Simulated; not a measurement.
Cost and result for the atomization energy of C₃H₃FZn, SMILES `F[C]1=C[CH2][Zn]1` (8 atoms, 8 bonds).

```xyz
8

F     2.0528   -1.5294   -0.3087
C     1.2260   -0.5854    0.1300
C    -0.0060   -0.3892   -0.3767
C    -0.8556    0.7104    0.1987
Zn    0.8112    0.9230    1.3427
H    -0.3807   -1.0162   -1.1894
H    -1.0866    1.5169   -0.4964
H    -1.7612    0.3698    0.6997
```

Total charge 0; spin multiplicity 1. For Zn the d shell is correlated and the shells below it are frozen. Scalar relativity is left out up to krypton. The geometry is a stationary point of PBE0-D4/def2-TZVP. Program: an electronic-structure code. All runs use 4 threads of an Intel Xeon 6975P-C on a shared host. Times are those of one run each, without the atoms' runs, and a repeat can differ threefold. Electronic energies, without spin–orbit coupling; frozen cores. CCSD(T)/CBS adds CCSD(T) − MP2 in def2-TZVPP to the MP2 limit, and its time is that of the two runs behind it. T1 = 0.019. With those shells the extrapolation isn't a true limit. HSE06 is the plane-wave form, built on full-range PBE exchange.

CCSD(T)/CBS is a level of theory with its own doubt, some kJ/mol a heavy atom from the limit and from the frozen cores, so smaller differences don't rank the functionals.

```
                           level  functions  wall time  atomization (kcal/mol)  difference from CCSD(T)/CBS  per bond
          LDA (SPW92)/def2-TZVPP        230      0.8 s                   826.7                        136.6      17.1
            revPBE-D4/def2-TZVPP        230      1.1 s                   700.6                         10.5       1.3
 PBE-D4/def2-TZVPP (with forces)        230      1.4 s                   724.8                         34.7       4.3
             BHLYP-D4/def2-TZVPP        230      1.6 s                   656.5                        -33.6      -4.2
             HSE06-D4/def2-TZVPP        230      1.7 s                   703.8                         13.7       1.7
         CAM-B3LYP-D4/def2-TZVPP        230      1.9 s                   691.2                          1.1       0.1
           r2SCANh-D4/def2-TZVPP        230      2.5 s                   694.4                          4.3       0.5
                CCSD(T)/def2-SVP        102      2.9 s                   658.6                        -31.5      -3.9
               B97M-V/def2-TZVPP        230      3.6 s                   693.6                          3.5       0.4
ωB97M-V/def2-TZVPP (with forces)        230      4.9 s                   693.0                          2.9       0.4
                  MP2/def2-QZVPP        418       11 s                   707.5                         17.4       2.2
              CCSD(T)/def2-TZVPP        230       32 s                   672.6                        -17.5      -2.2
               CCSD(T)/CBS(def2)          –       43 s                   690.1                          0.0       0.0
```

From r2SCAN to r2SCAN0 (25 % exact exchange), in def2-TZVPP and without D4, the atomization energy moves by −18.4 kcal/mol: exact exchange takes away binding that semilocal exchange gives to molecules. At CCSD(T), def2-SVP lies −31.5 kcal/mol from the extrapolated value and def2-TZVPP −17.5 kcal/mol: correlation converges slowly with the basis, and small sets miss more of it in the bonded molecule than in its fragments. In def2-TZVPP, CCSD(T) changes the Hartree–Fock value by +199.9 kcal/mol (the triples alone add +17.4 kcal/mol) and MP2 changes it by +224.1 kcal/mol; breaking electron pairs costs correlation energy, which Hartree–Fock lacks.
